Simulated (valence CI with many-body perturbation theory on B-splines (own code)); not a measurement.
**Pa XXI in brief**

Method: relativistic CI+MBPT: three valence electrons over a frozen Dirac-Fock core [Xe] 4f14, a basis of 9 s, 9 p, 10 d, 8 f, 5 g, 3 h, 1 i functions for each j, with the one-electron correlation potential Σ1, the two-electron term Σ2, the three-electron term Σ3, Breit, model QED; selected CI, second order for the rest (own B-spline code, finite nucleus).

No measured spectrum was set against this ion. As an estimate, terms of the open shell hold to 2 to 4 % of their energy, and close levels can change places. Only levels of the ground parity were solved; by the run's estimate the other parity begins above the list, which can be wrong where configurations are misplaced.

Levels are named by their leading jj configuration (3d3/2^4 stands for four electrons in 3d with j = 3/2), which in mixed levels can hold well under half, so a name can repeat and another be missing.

Rates and lifetimes use the calculated energies. Strong lines usually hold to 10 to 20 %, long lifetimes can be off by a factor of two.

Problem. What is the ground level?

Solution. (5d3/2^3) J=3/2, composition 51 % 5d3 4F + 35 % 5d3 2D + 9 % 5d3 2P, g = 0.684.

Problem. What is the ionisation energy?

Solution. 489.33 eV; NIST lists 488 ± 4 eV (theoretical).

Problem. Name the longest-lived excited levels whose lifetime is computed, and their main decay.

Solution. (5d3/2^2 5d5/2) J=9/2 at 10.093 eV lives 23.5 s, mostly by M1 to (5d3/2^2 5d5/2) J=7/2.

Problem. How well does LS coupling describe the low levels?

Solution. Among the lowest 19 levels the leading LS term, summed over configurations, holds 58 % on average. For single configurations the figures are 57 % in LS and 95 % in jj coupling. Terms mix most in the J = 3/2 level at 9.098 eV, where the leading one holds 40 %.

The run behind this took 84 s (wall time) on one thread of AMD EPYC 7B13 (Zen 3). The host was shared with other jobs.
